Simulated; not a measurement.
Species: Ra I. Configuration: [Rn] 7s1 7d1 (not the ground configuration).

Method: Dirac Kohn-Sham, PBEsol, spin-unpolarised, spherical densities, finite nucleus; open shells fill j = l - 1/2 first; Fermi nuclear charge, rms radius 5.7211 fm; computed with a radial shooting solver on a logarithmic mesh with Libxc functionals.

Energy parts (eV):
| part | energy |
|---|---|
| total | -681161.67 |
| kinetic | 814945.32 |
| electron-nucleus | -1741131.58 |
| Hartree | 256862.34 |
| exchange-correlation | -11837.76 |

Orbitals (lengths in bohr, moments of r in powers of bohr; <r^-3> diverges for s and p1/2):
[
 {"orbital": "1s1/2", "occ.": "2", "eigenvalue (eV)": "-103869.4", "<r>": "0.01457", "<r^-3>": "-", "small-component weight": "1.15e-01"},
 {"orbital": "2s1/2", "occ.": "2", "eigenvalue (eV)": "-19074.00", "<r>": "0.06048", "<r^-3>": "-", "small-component weight": "2.68e-02"},
 {"orbital": "2p1/2", "occ.": "2", "eigenvalue (eV)": "-18381.11", "<r>": "0.04922", "<r^-3>": "-", "small-component weight": "2.70e-02"},
 {"orbital": "2p3/2", "occ.": "4", "eigenvalue (eV)": "-15307.77", "<r>": "0.05890", "<r^-3>": "30070", "small-component weight": "2.32e-02"},
 {"orbital": "3s1/2", "occ.": "2", "eigenvalue (eV)": "-4732.744", "<r>": "0.1573", "<r^-3>": "-", "small-component weight": "9.14e-03"},
 {"orbital": "3p1/2", "occ.": "2", "eigenvalue (eV)": "-4414.809", "<r>": "0.1481", "<r^-3>": "-", "small-component weight": "9.10e-03"},
 {"orbital": "3p3/2", "occ.": "4", "eigenvalue (eV)": "-3715.319", "<r>": "0.1656", "<r^-3>": "7315", "small-component weight": "7.99e-03"},
 {"orbital": "3d3/2", "occ.": "4", "eigenvalue (eV)": "-3197.728", "<r>": "0.1432", "<r^-3>": "1295", "small-component weight": "7.88e-03"},
 {"orbital": "3d5/2", "occ.": "6", "eigenvalue (eV)": "-3052.601", "<r>": "0.1484", "<r^-3>": "1022", "small-component weight": "7.60e-03"},
 {"orbital": "4s1/2", "occ.": "2", "eigenvalue (eV)": "-1162.764", "<r>": "0.3439", "<r^-3>": "-", "small-component weight": "3.25e-03"},
 {"orbital": "4p1/2", "occ.": "2", "eigenvalue (eV)": "-1020.987", "<r>": "0.3430", "<r^-3>": "-", "small-component weight": "3.16e-03"},
 {"orbital": "4p3/2", "occ.": "4", "eigenvalue (eV)": "-842.8194", "<r>": "0.3787", "<r^-3>": "1878", "small-component weight": "2.73e-03"},
 {"orbital": "4d3/2", "occ.": "4", "eigenvalue (eV)": "-613.0628", "<r>": "0.3780", "<r^-3>": "308.3", "small-component weight": "2.52e-03"},
 {"orbital": "4d5/2", "occ.": "6", "eigenvalue (eV)": "-579.9568", "<r>": "0.3889", "<r^-3>": "237.0", "small-component weight": "2.42e-03"},
 {"orbital": "4f5/2", "occ.": "6", "eigenvalue (eV)": "-279.1097", "<r>": "0.3851", "<r^-3>": "56.30", "small-component weight": "2.07e-03"},
 {"orbital": "4f7/2", "occ.": "8", "eigenvalue (eV)": "-270.8781", "<r>": "0.3907", "<r^-3>": "52.97", "small-component weight": "2.03e-03"},
 {"orbital": "5s1/2", "occ.": "2", "eigenvalue (eV)": "-244.2634", "<r>": "0.7325", "<r^-3>": "-", "small-component weight": "9.85e-04"},
 {"orbital": "5p1/2", "occ.": "2", "eigenvalue (eV)": "-191.4074", "<r>": "0.7680", "<r^-3>": "-", "small-component weight": "8.95e-04"},
 {"orbital": "5p3/2", "occ.": "4", "eigenvalue (eV)": "-152.2288", "<r>": "0.8495", "<r^-3>": "410.3", "small-component weight": "7.54e-04"},
 {"orbital": "5d3/2", "occ.": "4", "eigenvalue (eV)": "-75.3343", "<r>": "0.9793", "<r^-3>": "52.76", "small-component weight": "5.67e-04"},
 {"orbital": "5d5/2", "occ.": "6", "eigenvalue (eV)": "-69.7751", "<r>": "1.010", "<r^-3>": "39.92", "small-component weight": "5.36e-04"},
 {"orbital": "6s1/2", "occ.": "2", "eigenvalue (eV)": "-37.9647", "<r>": "1.677", "<r^-3>": "-", "small-component weight": "2.17e-04"},
 {"orbital": "6p1/2", "occ.": "2", "eigenvalue (eV)": "-23.9576", "<r>": "1.909", "<r^-3>": "-", "small-component weight": "1.66e-04"},
 {"orbital": "6p3/2", "occ.": "4", "eigenvalue (eV)": "-18.2619", "<r>": "2.160", "<r^-3>": "57.50", "small-component weight": "1.30e-04"},
 {"orbital": "7s1/2", "occ.": "1", "eigenvalue (eV)": "-5.3264", "<r>": "4.360", "<r^-3>": "-", "small-component weight": "3.30e-05"},
 {"orbital": "7d3/2", "occ.": "1", "eigenvalue (eV)": "-0.7055", "<r>": "12.43", "<r^-3>": "0.2037", "small-component weight": "3.86e-06"},
 {"orbital": "7d5/2", "occ.": "0", "eigenvalue (eV)": "-0.6835", "<r>": "12.63", "<r^-3>": "0.1651", "small-component weight": "3.87e-06"}
]

The highest occupied level is 7d3/2 at -0.705 eV. The density falls to 0.001 e/bohr^3 at r = 4.78 bohr. The electron density at the nucleus is 4.428e+06 e/bohr^3.

Run time: the run behind this took 0.19 s (wall time) on one thread of Arm Neoverse V2. The host was shared with other jobs.
